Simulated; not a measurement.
**Ligand exchange: CHFO + GeH3(NH2) → CH3NO + GeH3F**

Species: CHFO (formyl fluoride) `O=CF`, singlet; GeH3(NH2), singlet; CH3NO (formamide) `NC=O`, singlet; GeH3F `[F][GeH3]`, singlet. The partners trade F for NH2: C–F and Ge–NH2 bonds give way to C–NH2 and Ge–F.

Shapes, held fixed at every level: PBE0-D4/def2-TZVP. Flexible molecules stand in one conformer, not always the lowest. Programs: an electronic-structure code. The zero-point and thermal change to 298 K, harmonic and unscaled (PBE0-D4/def2-TZVP), is +2.8 kJ/mol.

```csv
level,kind,ΔH(298 K) (kJ/mol),less CCSD(T)/def2-TZVPP,core time (sum over the molecules)
SPW92/def2-TZVPP,LDA,-90.6,-10.1,5 s
PBE-D4/def2-TZVPP,GGA,-89.1,-8.6,9.4 s
B3LYP-D4/def2-TZVPP,global hybrid,-93.6,-13.1,12 s
r2SCAN0-D4/def2-TZVPP,global hybrid,-92.5,-12.0,18 s
wB97X-V/def2-TZVPP,range-separated hybrid,-88.9,-8.4,27 s
MP2/def2-SVP,perturbation theory,-86.8,-6.3,–
CCSD/def2-SVP,coupled cluster or CI,-85.0,-4.5,–
CCSD(T)/def2-TZVPP,coupled cluster or CI,-80.5,0.0,81 s
```

The highest level, CCSD(T)/def2-TZVPP, gives ΔH(298 K) = -80.5 kJ/mol; the levels span -93.6 to -80.5. The column of differences is taken from that level and isn't an error. No measured value is set beside it here. Relativity is left out for Ge. Outer-core shells of Ge are correlated, in sets that cover them unevenly. CCSD(T)/def2-TZVPP lies outside the range of all other levels here, so it shouldn't be taken on trust. Core time is wall time times threads, on shared x86 and Arm servers, and rough.

Cost: 32 timed runs behind this (inputs of 4 to 7 atoms) took 0.2 to 38 s of wall time each (median 1.4 s), on 2 to 4 threads of AMD EPYC 9R45 or Arm Neoverse V1 (where recorded). For example: CCSD(T)/def2-SVP single point (4 runs), 0.25 to 1.4 s each; PBE0-D4/def2-TZVP vibrational analysis (4 runs), 5.5 to 38 s each. The times give a sense of scale, and aren't a controlled comparison. Some hosts were shared, and the program was a development build.
